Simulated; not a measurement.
Total energies of Ga(OMe)3 (C3H9GaO3) from the program at PBE0-D4/def2-TZVP, gas phase (1 Eh = 27.2114 eV = 2625.5 kJ/mol). The reference geometry is relaxed at PBE-D4/def2-SVP.

```csv
atom,x (Å),y (Å),z (Å)
Ga1,-0.001,0.000,-0.001
O2,1.519,0.737,-0.596
C3,1.522,1.880,-1.437
H4,0.505,2.258,-1.686
H5,2.040,1.645,-2.394
H6,2.081,2.710,-0.949
O7,0.060,-1.440,1.062
C8,1.287,-2.034,1.453
H9,2.187,-1.514,1.054
H10,1.326,-3.092,1.107
H11,1.367,-2.043,2.564
O12,-1.581,0.701,-0.470
C13,-2.809,0.155,-0.016
H14,-3.449,-0.112,-0.888
H15,-3.363,0.909,0.588
H16,-2.692,-0.759,0.609
```

```json
{"state": "charge 0 singlet", "geometry": "reference", "energy (Eh)": "-2269.80927"}
{"state": "charge 1 doublet", "geometry": "reference", "energy (Eh)": "-2269.45547"}
{"state": "free Ga atom (doublet)", "geometry": "–", "energy (Eh)": "-1924.55212"}
{"state": "free O atom (triplet)", "geometry": "–", "energy (Eh)": "-75.01860"}
{"state": "free C atom (triplet)", "geometry": "–", "energy (Eh)": "-37.80537"}
{"state": "free H atom (doublet)", "geometry": "–", "energy (Eh)": "-0.50104"}
```

Problem. Work out the vertical ionisation energy to the doublet.

Solution. E(charge 1 doublet) − E(charge 0 singlet) = -2269.45547 − (-2269.80927) = 0.35380 Eh = 9.63 eV. For comparison, −ε of the highest occupied level is 7.81 eV at this level, 1.82 eV less.

Problem. What is the binding energy per atom against free atoms?

Solution. Atoms: 1 × (-1924.55212) + 3 × (-75.01860) + 3 × (-37.80537) + 9 × (-0.50104) = -2267.53339 Eh. Binding: -2267.53339 − (-2269.80927) = 2.27588 Eh = 61.93 eV, or 3.87 eV for each of 16 atoms (no zero-point energy, no counterpoise term).

Timing: of two timed runs behind this (PBE0-D4/def2-TZVP single point; inputs of 16 atoms), the shorter took 6.5 s of wall time and the longer 28 s, on 4 threads of Arm Neoverse V2. Launch command: `dft run in.yaml --threads 4 --pin off --events-out ev --progress --plain --max-ram 8704MiB`. The hosts were shared, so the times are rough. The program was a development build.
